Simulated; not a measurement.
Reactions of CH₇AlOSi, SMILES `[AlH2][O]C[SiH3]`.

Calculated with an electronic-structure code (gas phase, PBE0-D4/def2-TZVP geometries, no zero-point term in ΔE). CBS: MP2 limit from def2 TZ/QZ plus the TZ coupled-cluster correction, frozen cores. This one scheme is used for every species. DFT in def2-TZVPP. Elements past krypton have def2 core potentials. For Ge, In outer-core shells are correlated without core-valence functions, which leaves a few kJ/mol of doubt a bond. Scalar relativity is left out up to krypton. Each species was taken in one conformer, which may not be the lowest.

```
                                                                                      reaction  B2PLYP (eV)  CCSD/CBS(def2) (eV)  HF/CBS(def2) (eV)  CCSD(T)/CBS(def2) (eV)
                                                 `[AlH2][O]C[SiH3]` + H₂ → `C[O][AlH2]` + SiH₄        -0.46                -0.44              -0.67                   -0.39
`[AlH2][O]C[SiH3]` + `[OH][In]([SH])[O][SiH3]` → `[SiH3][O][In]([SH])[O][SiH3]` + `C[O][AlH2]`        -1.24                -1.27              -1.52                   -1.23
                                     `[AlH2][O]C[SiH3]` + `COCS` → `COCS[SiH3]` + `C[O][AlH2]`        -0.75                -0.76              -0.76                   -0.77
                                          `[AlH2][O]C[SiH3]` + NH₃ → `NC[SiH3]` + `[OH][AlH2]`        -0.19                -0.22              -0.19                   -0.21
                 `[AlH2][O]C[SiH3]` + `C=C[Si](N)(N)O` → `N[Si](N)(O)[SiH3]` + `C=CC[O][AlH2]`         0.21                 0.21               0.23                    0.21
  `[AlH2][O]C[SiH3]` + `[OH][GeH]([OH])[GeH3]` → `[OH][Ge]([OH])([SiH3])[GeH3]` + `C[O][AlH2]`        -0.34                -0.34              -0.25                   -0.35
                                 `[AlH2][O]C[SiH3]` + `NC(O)O` → `OC(O)N[SiH3]` + `C[O][AlH2]`        -0.59                -0.59              -0.69                   -0.57
                 `[AlH2][O]C[SiH3]` + `O[SiH2][SiH2]O` → `O[SiH2][SiH2]O[SiH3]` + `C[O][AlH2]`        -1.27                -1.27              -1.50                   -1.24
                                          `[AlH2][O]C[SiH3]` + H–F → `FC[SiH3]` + `[OH][AlH2]`        -0.06                 0.00              -0.14                    0.02
                       `[AlH2][O]C[SiH3]` + `CN[SiH2]Cl` → `CN([SiH3])[SiH2]Cl` + `C[O][AlH2]`        -0.69                -0.72              -0.75                   -0.72
```

Largest T1 diagnostic: 0.016, for `[OH][In]([SH])[O][SiH3]`.

Wall-clock times of runs on species here (2 to 14 atoms): PBE0-D4/def2-TZVPP single point (24 runs), 0.05 to 9.5 s each on 2 to 4 threads, plus one NVIDIA H100 GPU for 4 of the runs; CCSD(T)/def2-TZVPP single point (24 runs), 0.1 s to 9.1 min each on 2 to 4 threads, plus one NVIDIA H100 GPU for 6 of the runs; PBE0-D4/def2-TZVP relaxation (24 runs), 0.15 s to 3.7 min each on 2 to 4 threads, plus one NVIDIA H100 GPU for 5 of the runs; PBE0-D4/def2-TZVP vibrational analysis (15 runs), 0.15 s to 4 min each on 2 to 4 threads. They ran on various AMD EPYC, Arm Neoverse and Intel Xeon processors (where recorded). Some hosts and some GPUs were shared, and the program was a development build.
